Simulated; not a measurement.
Reaction (redistribution): `[CH3][AlH][SiH2]Br` + `N=C(Cl)[SeH]` → `[CH3][AlH][C](=N)[SeH]` + `Cl[SiH2]Br`

Computed with an electronic-structure code on PBE0-D4/def2-TZVP structures; ΔE is electronic, products minus reactants. CCSD(T)/CBS is the MP2 limit (def2-TZVPP, def2-QZVPP) plus CCSD(T) − MP2 in def2-TZVPP, frozen cores. DFT in def2-TZVPP. B3LYP here is the variant with VWN-RPA as its local correlation; programs differ in this. For Br, Se outer-core shells are correlated without core-valence functions, which leaves a few kJ/mol of doubt a bond. Scalar relativity is left out up to krypton. Each species was taken in one conformer, which may not be the lowest. Close contacts that the SMILES don't draw, and that count in the energies: Br···Al 2.67 Å in `[CH3][AlH][SiH2]Br`.

```csv
level,ΔE (kJ/mol),difference from CCSD(T)/CBS
PBE-D4,-118.1,31.9
r2SCAN-D4,-135.7,14.3
PBE0-D4,-127.7,22.3
B3LYP-D4,-144.5,5.5
ωB97M-V,-144.0,6.0
B2PLYP,-149.8,0.2
r2SCAN,-135.7,14.3
PBE0,-128.3,21.7
B3LYP,-145.8,4.2
HF/def2-TZVPP,-174.1,-24.1
MP2/def2-TZVPP,-151.1,-1.1
CCSD/def2-TZVPP,-149.7,0.3
CCSD(T)/def2-TZVPP,-144.9,5.1
SCS-MP2/def2-QZVPP,-156.9,-6.9
HF/CBS(def2),-176.1,-26.1
CCSD/CBS(def2),-154.9,-4.9
CCSD(T)/CBS,-150.0,0
```

Largest T1 diagnostic among the species: 0.012.

In def2-TZVPP, CCSD(T) changes the Hartree–Fock value by +29.2 kJ/mol (the triples alone add +4.9 kJ/mol) and MP2 changes it by +23.0 kJ/mol. From PBE to PBE0 (25 % exact exchange), in def2-TZVPP and without D4, ΔE moves by −9.4 kJ/mol.

CCSD(T)/CBS has its own doubt, a few kJ/mol and more with outer-core shells, so smaller differences from it don't rank the levels.

Wall-clock times of runs on species here (5 to 11 atoms): PBE-D4/def2-TZVPP single point (4 runs), 1.2 to 4.5 s each; r2SCAN-D4/def2-TZVPP single point (4 runs), 1.9 to 9.5 s each; MP2/def2-QZVPP single point (4 runs), 11 to 38 s each; CCSD(T)/def2-TZVPP single point (4 runs), 11 s to 4.1 min each. They ran on 2 to 4 threads of various AMD EPYC and Arm Neoverse processors (where recorded). Some hosts were shared with other jobs. The program was a development build.
